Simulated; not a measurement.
Input (RI-MP2/aug-cc-pVQZ): A basis named .json is the Basis Set Exchange file of that set.

Input:
```yaml
crystal:
  periodic: [false, false, false]
  atoms:
    - {symbol: B, position_ang: [-0.00000000, -0.00000000, -0.83561304]}
    - {symbol: N, position_ang: [0.00000000, 0.00000000, 0.39812868]}
    - {symbol: H, position_ang: [0.00000000, 0.00000000, 1.39116444]}
basis:
  gaussian:
    orbitals: aug-cc-pVQZ
    fitting: {mean_field: def2-universal-jkfit, correlation: aug-cc-pVQZ-RIFIT.json}
total_charge: -1
magnetization: {spin_polarized: false}
correlation: {method: mp2, electrons: outside_noble_gas}
```

End of the output:

```
WARN dft: RAYON_NUM_THREADS=1 ignored (pool sized by the plan → 1); use --threads N
Functional definition: HF
integrals: 0.11 GiB planned
170 factors; integrals over basis functions are off by at most 2.2e0 eV
416 factors; integrals over basis functions are off by at most 5.4e-1 eV
mean field: 0.36 GiB planned
mean field evaluation 1: about -2167.9654 eV, gradient 1.5e1 eV
mean field evaluation 2: about -2168.7630 eV, gradient 4.6e0 eV
mean field evaluation 4: about -2168.8699 eV, gradient 6.0e-1 eV
mean field evaluation 8: about -2168.8717 eV, gradient 7.5e-7 eV
mean field -2168.87166021 eV, -79.7045633989 hartree, gradient 7.5e-7 eV, S^2 0.000000; 0 other end points of the search recorded, 0 dependent functions left out
2 core orbitals not correlated
reference -2168.87166021 eV, -79.7045633989 hartree; 5, 5 occupied and 199, 199 virtual orbitals, 416 factors
second order -8.99476314 eV of doubles, -0.00000000 eV of singles
Total energy: -2177.86642335 eV, -80.0351148473 hartree
```
